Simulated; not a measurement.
Reactions of BH6NOSi2, SMILES `[SiH3]OB1N[SiH2]1`.

Gas-phase electronic energies from the program, PBE0-D4/def2-TZVP geometries. CCSD(T)/CBS adds triple-zeta CCSD(T) − MP2 to the extrapolated MP2 energy (def2 sets, frozen cores). This one scheme is used for every species, atoms too. DFT in def2-TZVPP. B3LYP here is the variant with VWN-RPA as its local correlation; programs differ in this. Open shells (•) are unrestricted, without spin–orbit coupling. Spin–orbit coupling would lower the free atoms: a little for B, O, Si. Elements past krypton have def2 core potentials. For Hf outer-core shells are correlated without core-valence functions, so the limit isn't a true one: a few kJ/mol of doubt a bond, and 10 to 20 or more in all where bonds break to atoms. Each species was taken in one conformer, which may not be the lowest.

| reaction | CCSD(T)/CBS(def2) (kJ/mol) |
| --- | --- |
| `[SiH3]OB1N[SiH2]1` + H₂ → `B1N[SiH2]1` + `O[SiH3]` | ? |
| `[SiH3]OB1N[SiH2]1` + H₂S → `SB1N[SiH2]1` + `O[SiH3]` | ? |
| `[SiH3]OB1N[SiH2]1` + `C=C=C(F)Cl` → `FB1N[SiH2]1` + `C=C=C(Cl)O[SiH3]` | -23 |
| `[SiH3]OB1N[SiH2]1` + `[OH][Hf]([Cl])([Cl])[Cl]` → `[SiH3][O][Hf]([Cl])([Cl])[Cl]` + `OB1N[SiH2]1` | -14 |
| `[SiH3]OB1N[SiH2]1` → B• + 6 H• + N• + O• + 2 Si• | 3913 |
| `[SiH3]OB1N[SiH2]1` + `ClB(Cl)Cl` → `ClB1N[SiH2]1` + `[SiH3]OB(Cl)Cl` | -29 |
| `[SiH3]OB1N[SiH2]1` + `NC(O)(O)F` → `OC(O)(F)N[SiH3]` + `OB1N[SiH2]1` | ? |
| `[SiH3]OB1N[SiH2]1` + `N[SiH2]O[SiH3]` → `[SiH3]N[SiH2]O[SiH3]` + `OB1N[SiH2]1` | 41 |
| `[SiH3]OB1N[SiH2]1` + `C[SiH3]` → `C[SiH2]B1N[SiH2]1` + `O[SiH3]` | 112 |
| `[SiH3]OB1N[SiH2]1` + HCl → `ClB1N[SiH2]1` + `O[SiH3]` | 32 |

(1) Fill in the missing values. (An estimate is asked.)

Largest T1 diagnostic: 0.014, for `B1N[SiH2]1`.

Results:

(1) The calculation gave: `[SiH3]OB1N[SiH2]1` + H₂ → `B1N[SiH2]1` + `O[SiH3]`: +90.1 kJ/mol; `[SiH3]OB1N[SiH2]1` + H₂S → `SB1N[SiH2]1` + `O[SiH3]`: +45.7 kJ/mol; `[SiH3]OB1N[SiH2]1` + `NC(O)(O)F` → `OC(O)(F)N[SiH3]` + `OB1N[SiH2]1`: +55.7 kJ/mol.

Wall times of runs on species here (2 to 14 atoms): PBE0-D4/def2-TZVPP single point (22 runs), 0.05 to 6 s each on 2 to 4 threads, plus one NVIDIA H100 GPU for 2 of the runs; PBE0-D4/def2-TZVP vibrational analysis (18 runs), 0.15 s to 3 min each on 2 to 4 threads, plus one NVIDIA H100 GPU for one of the runs. They ran on various AMD EPYC, Arm Neoverse and Intel Xeon processors (where recorded). Some hosts and some GPUs were shared with other jobs. The program was a development build.
